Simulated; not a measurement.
Cartesian coordinates in Å:
```
B 0.0549 0.9974 -1.2211
C -0.2924 -0.4469 -0.9038
Sn -0.0567 -0.3220 1.2629
Cl 1.9779 -1.3742 1.7032
H 1.1984 1.3318 -1.3498
H -0.8014 1.8365 -1.2413
H 0.4293 -1.2262 -1.1527
H -1.3219 -0.7820 -1.0348
H -1.2610 -1.2570 2.0191
H 0.0730 1.2426 1.9184
```

Charge 0, multiplicity 1. Sn: def2 effective core potential.

(1) List the ωB97M-V/def2-TZVPP orbital energies in eV (the Gaussian-basis code of the program). (Best estimate.)

Answers

(1) The program gave: Occupied: -2771.52, -281.61, -261.90, -199.38, -199.25, -199.25, -187.81, -143.89, -98.53, -98.42, -98.40, -32.18, -32.06, -32.04, -31.95, -31.93, -25.03, -22.66, -17.11, -16.56, -15.01, -12.89, -12.33, -12.28, -11.79, -11.61, -10.95, -10.60. Lowest empty: 0.35, 1.00, 1.55, 2.11, 2.42, 2.90, 3.17, 3.70.

Wall-clock time of a run on this molecule (10 atoms): wB97M-V/def2-TZVPP single point, 12 s. It ran on 4 threads of Arm Neoverse V1. The host was shared with other jobs. The program was a development build.
